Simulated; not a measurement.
Geometry (Å), basis STO-3G:
```xyz
3

Te     0.00000     0.00000     0.00000
F      0.00000     0.00000     2.10671
F      0.00000     0.00000    -2.10671
```

Output of a run of the program:

```
Functional definition: HF
integrals: 0.01 GiB planned
427 factors; integrals over basis functions are off by at most 3.0e-5 eV
mean field: 0.15 GiB planned
mean field evaluation 1: about -183482.3237 eV, gradient 3.7e0 eV
mean field evaluation 2: about -183482.4487 eV, gradient 3.7e0 eV
mean field evaluation 4: about -183482.6172 eV, gradient 2.9e-1 eV
mean field evaluation 8: about -183482.6210 eV, gradient 7.2e-2 eV
mean field evaluation 16: about -183482.6214 eV, gradient 6.6e-4 eV
mean field evaluation 32: about -183482.4879 eV, gradient 1.6e-1 eV
mean field evaluation 64: about -183482.3237 eV, gradient 3.7e0 eV
mean field evaluation 96: about -183485.8875 eV, gradient 6.0e-2 eV
mean field evaluation 128: about -183480.7104 eV, gradient 1.2e-2 eV
mean field evaluation 160: about -183485.8843 eV, gradient 9.9e-4 eV
mean field evaluation 192: about -183482.6214 eV, gradient 2.3e-6 eV
mean field -183485.88429140 eV, -6742.9818765098 hartree, gradient 1.5e-6 eV, S^2 0.993789; 7 other end points of the search recorded, 0 dependent functions left out
determinant -183485.88429140 eV, -6742.9818765098 hartree, with singles and doubles -183486.92113580 eV, -6743.0199798387 hartree
determinant -183482.62138347 eV, -6742.8619668547 hartree, with singles and doubles -183485.16872035 eV, -6742.9555797585 hartree
25 core orbitals not correlated, not the lowest: weight in the atoms' cores, before any rotation towards them, 0.697 or more for the frozen orbitals, at most 0.301 for the correlated occupied ones
reference -183485.88429140 eV, -6742.9818765098 hartree; 11, 10 occupied and 1, 2 virtual orbitals, 427 factors
second order -0.38618386 eV of doubles, -0.00000000 eV of singles
coupled cluster: 0.04 GiB planned
cycle   1  -1.03629230 eV  change    5.5e-4 eV  update   6.1e-4
cycle   2  -1.03584303 eV  change    4.5e-4 eV  update   3.9e-4
cycle   3  -1.03560518 eV  change    2.4e-4 eV  update   1.9e-4
cycle   4  -1.03566364 eV  change   -5.8e-5 eV  update   5.1e-5
cycle   5  -1.03577695 eV  change   -1.1e-4 eV  update   3.4e-5
cycle   6  -1.03578284 eV  change   -5.9e-6 eV  update   6.5e-6
coupled cluster: 0.04 GiB planned
perturbative correction -0.00419830 eV, -0.0001542848 hartree
Total energy: -183486.92427255 eV, -6743.0200951119 hartree
```

**Question.** Write an input that produces this run.

**Answer.** One answer among several that fit: 
Input:
```yaml
crystal:
  periodic: [false, false, false]
  atoms:
    - {symbol: Te, position_ang: [0.00000000, 0.00000000, 0.00000000]}
    - {symbol: F, position_ang: [0.00000000, 0.00000000, 2.10670759]}
    - {symbol: F, position_ang: [-0.00000000, -0.00000000, -2.10670759]}
basis:
  gaussian:
    orbitals: STO-3G
total_charge: -1
magnetization: {spin_polarized: true, initial_magnetization: 1}
correlation: {method: ccsd_t, electrons: outside_noble_gas}
```

The determinant is spin-contaminated: <S^2> is 0.99 against 0.75 for a pure state.
